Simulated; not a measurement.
Consider the cleavage of the P–Si bond: `C=C(O)[SiH2]P` + `[OH][SbH2]` → `P[O][SbH2]` + `C=C(O)[SiH3]`.

Calculated with an electronic-structure code (gas phase, PBE0-D4/def2-TZVP geometries, no zero-point term in ΔE). CCSD(T)/CBS adds triple-zeta CCSD(T) − MP2 to the extrapolated MP2 energy (def2 sets, frozen cores). DFT in def2-TZVPP. Elements past krypton have def2 core potentials. For Sb outer-core shells are correlated without core-valence functions, which leaves a few kJ/mol of doubt a bond. Each species was taken in one conformer, which may not be the lowest.

```json
{"level": "revPBE-D4", "ΔE (kJ/mol)": "52.1"}
{"level": "B97M-V", "ΔE (kJ/mol)": "45.5"}
{"level": "revPBE", "ΔE (kJ/mol)": "51.0"}
{"level": "MP2/CBS(def2)", "ΔE (kJ/mol)": "42.1"}
```

Q: What does CCSD(T)/CBS give? (An estimate is asked.)

A: the program gave: +41.1 kJ/mol. The listed levels differ from it by 11.0, 4.4, 9.9, 1.0 kJ/mol.

Largest T1 diagnostic among the species: 0.015.

Leaving LDA and LC-ωPBE aside and taking each functional with its dispersion term where it has one, the values, not all of them listed here, spread over 20.9 kJ/mol, from BHLYP-D4 to PBE-D4. From BLYP to BHLYP (50 % exact exchange), in def2-TZVPP and without D4, ΔE moves by −3.6 kJ/mol. In def2-TZVPP, CCSD(T) changes the Hartree–Fock value by +20.7 kJ/mol (the triples alone add +2.5 kJ/mol) and MP2 changes it by +21.8 kJ/mol.

CCSD(T)/CBS has its own doubt, a few kJ/mol and more with outer-core shells, so smaller differences from it don't rank the levels.

Wall times of runs on species here (5 to 12 atoms): revPBE-D4/def2-TZVPP single point (4 runs), 1 to 2.8 s each; PBE0-D4/def2-TZVPP single point (4 runs), 1.1 to 4.2 s each; B97M-V/def2-TZVPP single point (4 runs), 4.3 to 12 s each; PBE0-D4/def2-TZVP vibrational analysis (4 runs), 27 s to 3.7 min each. They ran on 2 to 4 threads of various AMD EPYC and Arm Neoverse processors. The hosts were shared, and the program was a development build.
